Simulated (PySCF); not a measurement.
**Electron correlation in Ac⁷²⁺ (actinium, charge +72)**

[Ne] 3s2 3p5, 2P determinant. Computed with PySCF 2.14 in an uncontracted even-tempered set (17 s from 23 bohr⁻², ratio 2.5; 13 p from 30 bohr⁻², ratio 2.5; 4 d from 120 bohr⁻², ratio 2.7; 4 f from 180 bohr⁻², ratio 2.7), with the spin-free X2C one-electron Hamiltonian (Gaussian nucleus). Frozen: 1s2; 15 electrons correlated; the 19 highest virtual orbitals of each spin left out.

```tsv
level	correlation energy (mhartree)
CCSD	-700.91
(T)	-0.45
CCSD(T)	-701.36
```

Diagnostics: T1 = 0.00017, D1 = 0.0007, largest double amplitude 0.011.

Spin-orbit coupling, absent here, splits the open shell strongly.

Cost of the coupled-cluster step: of the order of 40 core-seconds, for 15 correlated electrons.

Iterations:

```
CC2 = 0
CCSD nocc = (np.int64(8), np.int64(7)), nmo = (84, 84)
frozen orbitals [[0, 85, 86, 87, 88, 89, 90, 91, 92, 93, 94, 95, 96, 97, 98, 99, 100, 101, 102, 103], [0, 85, 86, 87, 88, 89, 90, 91, 92, 93, 94, 95, 96, 97, 98, 99, 100, 101, 102, 103]]
max_cycle = 100
direct = 0
conv_tol = 1e-08
conv_tol_normt = 1e-06
diis_space = 8
diis_start_cycle = 0
Init t2, MP2 energy = -0.692479116018079
Init E_corr(UCCSD) = -0.692479116018082
cycle = 1  E_corr(UCCSD) = -0.699984194614146  dE = -0.0075050786  norm(t1,t2) = 0.00269277
cycle = 2  E_corr(UCCSD) = -0.70082080546901  dE = -0.000836610855  norm(t1,t2) = 0.000294744
cycle = 3  E_corr(UCCSD) = -0.700910647401838  dE = -8.98419328e-05  norm(t1,t2) = 3.53855e-05
cycle = 4  E_corr(UCCSD) = -0.700910038834551  dE = 6.08567287e-07  norm(t1,t2) = 9.53677e-07
cycle = 5  E_corr(UCCSD) = -0.700910030368805  dE = 8.46574622e-09  norm(t1,t2) = 2.05833e-08
UCCSD converged
E(UCCSD) = -19375.57208793537  E_corr = -0.7009100303688052
UCCSD(T) correction = -0.00044773881871647
```

At this charge the one-electron X2C treatment keeps the bare 1/r₁₂, with no two-electron picture change or Breit term. The effect here is smaller than on the frozen 1s shell; and a scalar Hamiltonian misses the large spin-orbit splitting of the p shells, which matters for ns² → np² pairs.
